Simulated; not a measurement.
Species: Tl III. Configuration: [Xe] 4f14 5d10 6s1 (the NIST ground configuration). All-electron calculation, non-relativistic Kohn-Sham, BLYP, spin-polarised, spherical densities, point nucleus; open shells are filled with parallel spins first (spin-orbit coupling, left out, can overturn this in heavy ions); relativity is left out, which matters for an element this heavy. Program: a radial shooting solver on a logarithmic mesh with Libxc functionals.

Radial electron density D(r) = 4 pi r^2 rho(r):

r (bohr)   D(r) (e/bohr)  spin D(r)
0.0006175          1.655   0.000113
0.0007189          2.207   0.000151
0.0008369          2.934   0.000200
0.0009743          3.889   0.000265
0.001143           5.211   0.000355
0.001331           6.851   0.000467
0.00155            8.962   0.000610
0.001804           11.66   0.000792
0.0021             15.06    0.00102
0.002445           19.30    0.00130
0.002846           24.51    0.00165
0.00334            31.17    0.00208
0.003888           38.67    0.00256
0.004527           47.28    0.00309
0.00527            56.86    0.00365
0.006135           67.09    0.00419
0.007142           77.45    0.00466
0.008314           87.19    0.00497
0.009757           95.83    0.00500
0.01136            101.6    0.00466
0.01322            104.3    0.00389
0.01539            103.8    0.00274
0.01792            101.0    0.00138
0.02086            97.52   0.000185
0.02429            95.83  -0.000291
0.0285             98.74   0.000607
0.03318            107.4    0.00309
0.03863            120.7    0.00676
0.04497            135.0     0.0102
0.05235            144.9     0.0114
0.06095            146.1    0.00857
0.07095            138.5    0.00210
0.08326            127.0   -0.00453
0.09693            121.3   -0.00468
0.1128             125.4    0.00423
0.1314             134.6     0.0175
0.1529             137.5     0.0236
0.178              125.5     0.0153
0.2073             102.9   0.000452
0.2432             83.98  -0.000811
0.2831             81.97     0.0191
0.3296             90.50     0.0384
0.3837             93.86     0.0308
0.4467             82.13    0.00457
0.5201             59.90    0.00262
0.6055             39.28     0.0473
0.7105             27.45      0.100
0.8271             24.01     0.0893
0.9629             22.42     0.0135
1.121              19.12    -0.0438
1.305              14.19     0.0114
1.519              9.260      0.190
1.769              5.490      0.407
2.076              2.966      0.553
2.416              1.588      0.549
2.813             0.8131      0.428
3.275             0.3829      0.264
3.812             0.1567      0.127
4.438            0.05263     0.0472
5.167            0.01373     0.0130
6.063           0.002400    0.00234
7.058          0.0003155   0.000312

D(r) has 4 maxima, at r = 0.0140, 0.0576, 0.147, 0.372 bohr, and minima at 0.0243, 0.0985, 0.268 bohr, inside which lie 1.94, 11.49, 30.61 electrons.

Time and hardware: the calculation behind this took 0.34 s of wall time on one thread (processor not recorded).
